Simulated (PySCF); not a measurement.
## Molecular orbitals of BAt

B3LYP at R = 2.240 Å; PySCF, scalar-relativistic core potentials, basis sets B def2-SVPD, At def2-SVPD with ECP60. State: ¹Σ⁺ (singlet), closed shell. Only the outer orbitals are listed, counted within each symmetry, core potentials removing the inner ones.

```csv
orbital,occ.,ε (eV),on B (%),main shells (%)
5σ,2,-21.47,5,94 At s
6σ,2,-12.03,55,"50 B s, 40 At p"
3π,2,-8.03,10,"90 At p, 9 B p"
3π,2,-8.03,10,"90 At p, 9 B p"
7σ,2,-6.93,72,"45 B s, 30 At p, 26 B p"
4π,0,-2.61,82,"82 B p, 9 At d, 9 At p"
4π,0,-2.61,82,"82 B p, 9 At d, 9 At p"
8σ,0,-0.62,30,"49 At p, 28 B p, 13 At s"
```

Q: Which are the highest filled and the lowest empty level, where do they sit, and how wide is the gap?

A: Highest filled 7σ at -6.93 eV (in %: 45 B s, 30 At p, 26 B p); lowest empty 4π at -2.61 eV (in %: 82 B p, 9 At d, 9 At p); the gap at B3LYP is 4.32 eV.

```
bond order (Mayer)                              : 1.44
⟨S²⟩                                            : 0.000
charge on B (Mulliken, basis-dependent)         : -0.02
charge on B (Löwdin, basis-dependent)           : -0.37
dipole moment (positive dipole means B(−)At(+)) : 1.50 D
polarisability along the bond                   : 89.3 bohr³
polarisability across the bond                  : 50.7 bohr³
```

These are scalar-relativistic numbers at best; spin–orbit coupling would shift them, the dissociation energy most.
